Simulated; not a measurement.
The numbers below are computed, except where a source is named.
Excited configurations of the neptunium ion Np+: one electron is placed in a higher orbital outside [Rn] 5f5. The ground configuration is [Rn] 5f4 6d1 7s1. Code: a radial shooting solver on a logarithmic mesh with Libxc functionals. Model: scalar-relativistic Kohn-Sham, LDA (Slater exchange, Perdew-Wang correlation), spin-unpolarised, spherical densities, point nucleus. Excitation = E - E(ground); binding = E(ion) - E, where the ion is the core of charge +2; n* = 2/sqrt(2 binding) in atomic units, and the quantum defect is n - n*.

outer orbital  excitation (eV)  binding (eV)     n*  quantum defect  <r> (bohr)
6d                       0.561         9.746  2.363           3.637       3.181
6f                       6.815         3.492  3.948           2.052       8.775
7s                      -1.506        11.813  2.146           4.854       3.781
7p                       2.436         7.871  2.630           4.370       5.034
7d                       5.777         4.529  3.466           3.534       7.968
7f                       7.963         2.344  4.819           2.181       15.06

The Delta-SCF ionisation energy is 10.307 eV (NIST Atomic Spectra Database: 11.5 eV, semi-empirical). Self-interaction in the functional shifts the binding energies and quantum defects, so they are the method's values and not measured ones. Spin polarisation and multiplet splitting are left out, so open shells lie too high by an amount that depends on their filling. Spin-orbit splitting is averaged out at the scalar-relativistic level. A negative excitation energy means that this level of theory puts the configuration below the NIST ground configuration.

Beside tabulated values, note that spin-unpolarised runs miss the spin-polarisation part of the exchange energy of open shells, and scalar-relativistic runs lack spin-orbit coupling.

Timing: 8 timed runs behind this needed 0.26 to 0.28 s of wall time each (median 0.27 s), on one thread of Arm Neoverse N1. The hosts were shared with other jobs.
